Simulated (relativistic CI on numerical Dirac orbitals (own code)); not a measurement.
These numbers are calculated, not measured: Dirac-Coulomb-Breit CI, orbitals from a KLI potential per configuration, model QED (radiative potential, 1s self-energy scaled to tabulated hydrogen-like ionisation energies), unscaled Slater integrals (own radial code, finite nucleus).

The strongest absorption lines from the ground level of an ion, among the configurations computed and to levels below about 30000 eV (vacuum wavelength in Å, gf): 0.5402 (0.78), 0.5447 (1.1), 0.5449 (1.1), 0.5449 (0.58), 0.5752 (0.57), 0.7098 (1.4), 0.7122 (2.1), 0.7123 (2.7).

Which ion is it?
A. Sg97+
B. Nh104+
C. Es88+
D. Es90+

D. Es90+ has 9 electrons and the ground level 2s2 2p5 2P°_3/2; the strongest line goes to 2s2 2p4 3d 2D_5/2. The pattern of lines fixes the number of electrons, and along that sequence the line energies rise steadily with the charge (about as its square where n changes within one kind of shell, about linearly where n is kept but much faster in heavy ions where fine structure, which grows about as Z⁴, sets the gap, and irregularly where shells cross), which fixes Z. Configurations outside the model, such as inner-shell arrays, can give stronger lines. At this charge energies of transitions that change n are usually good to better than 1 %, and those within a shell (Δn = 0) to a few per cent.

LS names give the leading component of a level, which can be under half, so a name can repeat, a term be missing and a line seem to break the LS rules.

Run time: the run behind this took 0.61 s on one thread (processor not recorded).
